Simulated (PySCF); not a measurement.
Pr(CH3)3: from a saddle point downhill

PySCF 2.14.0, RKS PBE, Pr lcecp-1-SVP with ECP48, C def2-SVP, H def2-SVP; non-relativistic Hamiltonian with scalar-relativistic core potentials where named; density fitting; no spin-orbit coupling. Relaxed within the symmetry of its start, the geometry (C3h) is

```xyz
13

Pr    0.0000    0.0000    0.0000
C     2.4834   -0.0271    0.0000
H     2.9019    0.5161   -0.8841
H     2.9019    0.5161    0.8841
H     2.9679   -1.0322    0.0000
C    -1.2182    2.1643    0.0000
H    -1.8979    2.2551   -0.8841
H    -1.8979    2.2551    0.8841
H    -0.5900    3.0864    0.0000
C    -1.2652   -2.1371    0.0000
H    -1.0040   -2.7711   -0.8841
H    -1.0040   -2.7711    0.8841
H    -2.3779   -2.0542    0.0000
```

and its lowest harmonic modes are -117, -43, -43, -34, 96, 96 cm⁻¹ (negative: unstable). It was moved along the lowest mode and relaxed again, within the group C3 that the move left.

Task: Where does it end, and how much lower?

Result: In C3, 0.256 eV lower, after 19 steps:
```xyz
13

Pr    0.0000    0.0000   -0.9976
C     2.2298    0.0018    0.0271
H     3.0554    0.2546   -0.6804
H     2.2811    0.7494    0.8527
H     2.4806   -0.9884    0.4736
C    -1.1164    1.9302    0.0271
H    -1.7482    2.5188   -0.6804
H    -1.7895    1.6008    0.8527
H    -0.3844    2.6425    0.4736
C    -1.1134   -1.9319    0.0271
H    -1.3072   -2.7734   -0.6804
H    -0.4915   -2.3502    0.8527
H    -2.0963   -1.6541    0.4736
```

Task: How do the contacts change?

Result: 
| contact | saddle (Å) | end (Å) |
| --- | --- | --- |
| Pr1–C2 (CH3) | 2.484 | 2.454 |
| Pr1–C6 (CH3) | 2.484 | 2.454 |
| Pr1–C10 (CH3) | 2.484 | 2.454 |


Task: Is the end a minimum?

Result: Yes, as far as the noise of the softest modes lets one tell (those above −25 cm⁻¹ count as noise); lowest modes 44, 51, 51, 88, 102, 102 cm⁻¹.

An lcecp potential fixes the number of 4f electrons, so in runs with it no electron can move into or out of that shell.

State: singlet in the valence, with the 4f electrons in the core potential.

Timing: 4 timed runs behind this (inputs of 13 atoms) took 2.5 to 5.6 min of wall time each, on 2 threads of Intel Xeon Platinum 8259CL (Skylake/Cascade Lake). The hosts were shared, so the times are rough.
